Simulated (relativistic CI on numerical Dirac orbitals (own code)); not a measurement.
## Electric-dipole lines of Bk95+

These numbers are calculated, not measured: Dirac-Coulomb-Breit CI, orbitals from a KLI potential per configuration, QED by a radiative potential, unscaled Slater integrals (own radial code, finite nucleus).

CI space: 1s2, 1s 2s, 1s 2p, 1s 3s, 1s 3p, 1s 3d, 1s 4s, 1s 4p, 1s 4d, 1s 4f, 1s 5s, 1s 5p, 1s 5d, 1s 5f, 1s 5g, 1s 6s, 1s 6p, 1s 6d, 2s2. Levels of other configurations are missing.

```
λ vac (nm)             Lower             Upper   A (s⁻¹)  E lower (Ry)  E upper (Ry)
   0.05267   1s 2p 3P°_1 [3]   1s 3d 3D_2 [13]  5.59e+15        7998.3        9728.6
   0.05296   1s 2p 3P°_0 [4]   1s 3d 3D_1 [14]  3.72e+15        8008.7        9729.3
   0.06784   1s 2p 3P°_2 [6]   1s 3d 3D_3 [16]  5.38e+15        8416.1        9759.2
   0.06807   1s 2p 1P°_1 [7]   1s 3d 1D_2 [17]  4.83e+15        8421.0        9759.7
   0.13680   1s 3d 3D_3 [16]  1s 5f 3F°_4 [45]  3.87e+14        9759.2       10425.4
   0.15326   1s 3p 3P°_1 [9]   1s 4d 3D_2 [23]  4.23e+14        9603.4       10198.0
   0.18866  1s 3p 3P°_2 [12]   1s 4d 3D_3 [27]  5.87e+14        9728.0       10211.1
   0.18887   1s 3d 3D_2 [13]  1s 4f 3F°_3 [26]  1.16e+15        9728.6       10211.1
   0.18911   1s 3d 3D_1 [14]  1s 4f 3F°_2 [28]  1.04e+15        9729.3       10211.2
   0.18921  1s 3p 1P°_1 [15]   1s 4d 1D_2 [29]  5.29e+14        9729.6       10211.2
   0.19898   1s 3d 3D_3 [16]  1s 4f 3F°_4 [30]  1.16e+15        9759.2       10217.2
   0.19913   1s 3d 1D_2 [17]  1s 4f 1F°_3 [31]  1.11e+15        9759.7       10217.3
   0.21266    1s 2s 3S_1 [2]   1s 2p 3P°_2 [6]  1.62e+14        7987.5        8416.1
   0.40594  1s 4p 3P°_2 [22]   1s 5d 3D_3 [41]  1.20e+14       10197.7       10422.2
   0.40638   1s 4d 3D_2 [23]  1s 5f 3F°_3 [40]  2.08e+14       10198.0       10422.2
   0.40682   1s 4d 3D_1 [24]  1s 5f 3F°_2 [42]  1.88e+14       10198.3       10422.3
   0.40699  1s 4p 1P°_1 [25]   1s 5d 1D_2 [43]  1.08e+14       10198.4       10422.3
   0.42515   1s 4d 3D_3 [27]  1s 5f 3F°_4 [45]  2.19e+14       10211.1       10425.4
   0.42515  1s 4f 3F°_3 [26]   1s 5g 3G_4 [44]  3.58e+14       10211.1       10425.4
   0.42533  1s 4f 3F°_2 [28]   1s 5g 3G_3 [46]  3.40e+14       10211.2       10425.4
   0.42544   1s 4d 1D_2 [29]  1s 5f 1F°_3 [47]  2.09e+14       10211.2       10425.4
   0.43385  1s 4f 3F°_4 [30]   1s 5g 3G_5 [48]  3.60e+14       10217.2       10427.2
   0.43398  1s 4f 1F°_3 [31]   1s 5g 1G_4 [49]  3.50e+14       10217.3       10427.3
   0.71599    1s 3s 3S_1 [8]  1s 3p 3P°_2 [12]  2.64e+13        9600.8        9728.0
   0.72786   1s 3p 3P°_1 [9]   1s 3d 3D_2 [13]  1.72e+13        9603.4        9728.6
   0.74803  1s 5p 3P°_2 [36]   1s 6d 3D_3 [58]  3.50e+13       10415.4       10537.2
    1.7247   1s 4s 3S_1 [18]  1s 4p 3P°_2 [22]  6.46e+12       10144.9       10197.7
    1.7501  1s 4p 3P°_1 [19]   1s 4d 3D_2 [23]  5.30e+12       10145.9       10198.0
    3.4198   1s 5s 3S_1 [32]  1s 5p 3P°_2 [36]  2.11e+12       10388.7       10415.4
    3.4672  1s 5p 3P°_1 [33]   1s 5d 3D_2 [37]  1.87e+12       10389.2       10415.5
```

Terms are leading LS components. Brackets give the number of a level in order of energy, since labels repeat. The list gives strong lines, with weight on those to low levels, without lines whose two gauges differ by over a factor of 2.5, among the lowest 59 of 60 levels, so that lines to higher ones, which can be the strongest, are missing. Levels whose partners in the same complex of configurations lie outside the list can be far off, and so can their lines. Rates are taken at the computed energies, electric ones in the length gauge.

At this charge energies of transitions that change n are usually good to better than 1 %, and those within a shell (Δn = 0) to a few per cent.

LS names give the leading component of a level, which can be under half, so a name can repeat, a term be missing and a line seem to break the LS rules.

Cost: a run of the calculation behind this took 1.4 s of wall time on one thread (processor not recorded).
